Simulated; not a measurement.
The numbers below are computed, except where a source is named.
The table gives one normalised radial function P(r) = r R(r) (large component) of Es65+ in [Ar] 3d10 4s2 4p4 (r in bohr). Level of theory: Dirac Kohn-Sham, relativistic LDA (MacDonald-Vosko exchange, VWN5 correlation), spin-unpolarised, spherical densities, finite nucleus; open shells fill j = l - 1/2 first; Fermi nuclear charge, rms radius 5.85 fm (estimated from 0.836 A^(1/3) + 0.57 fm) (a radial shooting solver on a logarithmic mesh with Libxc functionals).

| r | P |
|---|---|
| 0.000647 | 0.0043 |
| 0.000816 | 0.0066 |
| 0.001037 | 0.0102 |
| 0.001308 | 0.0155 |
| 0.001663 | 0.0239 |
| 0.002114 | 0.0365 |
| 0.002666 | 0.0547 |
| 0.003389 | 0.0825 |
| 0.004274 | 0.1216 |
| 0.005434 | 0.1792 |
| 0.006853 | 0.2566 |
| 0.008711 | 0.3641 |
| 0.01107 | 0.5021 |
| 0.01397 | 0.6610 |
| 0.01775 | 0.8355 |
| 0.02239 | 0.9796 |
| 0.02846 | 1.0423 |
| 0.03618 | 0.9330 |
| 0.04563 | 0.5883 |
| 0.05801 | -0.0312 |
| 0.07316 | -0.7644 |
| 0.093 | -1.3483 |
| 0.1182 | -1.3313 |
| 0.1491 | -0.5117 |
| 0.1895 | 0.8895 |
| 0.239 | 2.0107 |
| 0.3039 | 2.1940 |
| 0.3832 | 1.4903 |
| 0.4872 | 0.6136 |
| 0.6193 | 0.1430 |
| 0.781 | 0.0182 |

Which n and l does it have? It may be an empty orbital.

Answer. n = 4, l = 1: the number of nodes gives n - l - 1 = 2, the rise at small r points to l (this Dirac orbital starts outside the nucleus as r^gamma with gamma = sqrt((l + 1)^2 - (Z/c)^2) = 1.86; the j = 3/2 orbital of l + 1 starts with the same power, but with a smaller coefficient, and then steepens), and the extent must fit the shell. The curve is that of 4p3/2; the two j differ most near the nucleus, where j = l - 1/2 has the larger amplitude, and in heavy atoms j = l - 1/2 is also the more compact. 4p3/2: eigenvalue -4580.5 eV, 2 radial nodes at r = 0.0574, 0.164 bohr, <r> = 0.280 bohr, 90 % of the charge inside 0.399 bohr.

The calculation behind this took 0.1 s of wall time on one thread (processor not recorded).
